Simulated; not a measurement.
Neutral rubidium, configuration [Ar] 3d10 4s2 4p5 5s2 (not the ground configuration).

Calculated with a radial shooting solver on a logarithmic mesh with Libxc functionals: Dirac Kohn-Sham, PBE, spin-unpolarised, spherical densities, finite nucleus; open shells are shared between the two j in proportion to 2j + 1; Fermi nuclear charge, rms radius 4.2036 fm.

Energy parts (eV):
| part | energy |
|---|---|
| total | -81113.262 |
| kinetic | 83423.172 |
| electron-nucleus | -195643.160 |
| Hartree | 33842.376 |
| exchange-correlation | -2735.649 |

Orbitals (lengths in bohr, moments of r in powers of bohr; <r^-3> diverges for s and p1/2; r(90%) holds 90 % of the orbital's charge):
1s1/2: occ. 2; eigenvalue (eV) -15034.39; r(90%) 0.0721; <r> 0.04029; <1/r> 37.88; small-component weight 1.81e-02
2s1/2: occ. 2; eigenvalue (eV) -2013.652; r(90%) 0.275; <r> 0.1776; <1/r> 8.503; small-component weight 3.61e-03
2p1/2: occ. 2; eigenvalue (eV) -1826.974; r(90%) 0.249; <r> 0.1523; <1/r> 8.473; small-component weight 3.61e-03
2p3/2: occ. 4; eigenvalue (eV) -1766.186; r(90%) 0.255; <r^-3> 1566; <r> 0.1563; <1/r> 8.161; small-component weight 3.51e-03
3s1/2: occ. 2; eigenvalue (eV) -304.2456; r(90%) 0.758; <r> 0.5103; <1/r> 2.824; small-component weight 8.98e-04
3p1/2: occ. 2; eigenvalue (eV) -237.3578; r(90%) 0.779; <r> 0.5115; <1/r> 2.711; small-component weight 8.45e-04
3p3/2: occ. 4; eigenvalue (eV) -228.2235; r(90%) 0.794; <r^-3> 237.7; <r> 0.5219; <1/r> 2.637; small-component weight 8.20e-04
3d3/2: occ. 4; eigenvalue (eV) -111.2106; r(90%) 0.851; <r^-3> 31.75; <r> 0.5227; <1/r> 2.403; small-component weight 7.03e-04
3d5/2: occ. 6; eigenvalue (eV) -109.6589; r(90%) 0.857; <r^-3> 30.60; <r> 0.5264; <1/r> 2.384; small-component weight 6.95e-04
4s1/2: occ. 2; eigenvalue (eV) -37.0129; r(90%) 2.10; <r> 1.429; <1/r> 0.9390; small-component weight 1.62e-04
4p1/2: occ. 1.66667; eigenvalue (eV) -21.1827; r(90%) 2.46; <r> 1.638; <1/r> 0.8107; small-component weight 1.25e-04
4p3/2: occ. 3.33333; eigenvalue (eV) -20.2248; r(90%) 2.51; <r^-3> 25.00; <r> 1.672; <1/r> 0.7919; small-component weight 1.20e-04
5s1/2: occ. 2; eigenvalue (eV) -3.4213; r(90%) 6.62; <r> 4.479; <1/r> 0.2833; small-component weight 1.81e-05

The highest occupied level is 5s1/2 at -3.421 eV. The electron density at the nucleus is 5.496e+04 e/bohr^3.

The run behind this took 0.14 s of wall time on one thread (processor not recorded).
